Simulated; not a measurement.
Rf II, configuration [Rn] 5f14 6d1 7s2. Method: Dirac Kohn-Sham, LDA (Slater exchange, VWN5 correlation), spin-unpolarised, spherical densities, finite nucleus; open shells are shared between the two j in proportion to 2j + 1; Fermi nuclear charge, rms radius 5.95 fm (estimated from 0.836 A^(1/3) + 0.57 fm); computed with a radial shooting solver on a logarithmic mesh with Libxc functionals.

Normalised radial functions P(r) = r R(r) (large component), r in bohr:

r           5f5/2    5f7/2    6d5/2
0.001701   0.0000   0.0000   0.0000
0.002324   0.0000   0.0000   0.0001
0.003201   0.0000   0.0000   0.0002
0.004373   0.0000   0.0000   0.0004
0.005974   0.0001   0.0000   0.0010
0.008162   0.0002   0.0001   0.0024
0.01124    0.0006   0.0004   0.0055
0.01536    0.0017   0.0013   0.0118
0.02098    0.0047   0.0038   0.0241
0.02889    0.0132   0.0111   0.0465
0.03947    0.0340   0.0296   0.0800
0.05392    0.0813   0.0728   0.1189
0.07366    0.1757   0.1611   0.1402
0.1014     0.3357   0.3145   0.1023
0.1386     0.5220   0.4988  -0.0166
0.1893     0.6177   0.6040  -0.1578
0.2587     0.4438   0.4533  -0.1739
0.3562    -0.0879  -0.0512   0.0243
0.4866    -0.7334  -0.6870   0.2574
0.6648    -1.1103  -1.0802   0.2389
0.9082    -1.0457  -1.0445  -0.0763
1.251     -0.7091  -0.7291  -0.4597
1.709     -0.3734  -0.3982  -0.6647
2.334     -0.1520  -0.1704  -0.6491
3.215     -0.0441  -0.0531  -0.4757
4.392     -0.0087  -0.0116  -0.2604
6         -0.0010  -0.0015  -0.0965
8.197     0.0000  -0.0001  -0.0213

5f5/2: eigenvalue -27.374 eV, 1 radial node at r = 0.341 bohr, <r> = 0.928 bohr, 90 % of the charge inside 1.46 bohr. 5f7/2: eigenvalue -24.379 eV, 1 radial node at r = 0.347 bohr, <r> = 0.959 bohr, 90 % of the charge inside 1.51 bohr. 6d5/2: eigenvalue -9.271 eV, 3 radial nodes at r = 0.134, 0.346, 0.854 bohr, <r> = 2.51 bohr, 90 % of the charge inside 3.90 bohr.

Cost: the run behind this took 0.28 s on one thread (processor not recorded).
